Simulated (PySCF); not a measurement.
Ge(All)(H)3 (C₃H₈Ge), SMILES C=C[CH2][GeH3]. Heavy atoms are numbered as in [GeH3:1][CH2:2][CH:3]=[CH2:4]. Hydrogens are named by the atom that carries them.

The structure is a stationary point at B3LYP-D3(BJ)/def2-SVP. The values are those of a single conformer.

Computed with HF/def2-TZVP run with PySCF.

ESP charges are fitted to the potential on shells at 1.4 to 2.0 van der Waals radii. Atomic charges (e), one atom of each kind:

| atom | Löwdin | IAO | meta-Löwdin | ESP fit |
|---|---|---|---|---|
| Ge1 (GeH3) | 0.47 | 0.69 | 0.56 | 0.37 |
| C2 (CH2) | -0.42 | -0.49 | -0.39 | -0.22 |
| C3 (CH) | -0.23 | -0.10 | -0.07 | -0.03 |
| C4 (CH2) | -0.22 | -0.32 | -0.26 | -0.64 |
| H on Ge1 | -0.08 | -0.15 | -0.12 | -0.11 |
| H on C2 | 0.13 | 0.13 | 0.10 | 0.11 |
| H on C3 | 0.14 | 0.13 | 0.10 | 0.14 |
| H on C4 | 0.12 | 0.13 | 0.10 | 0.25 |
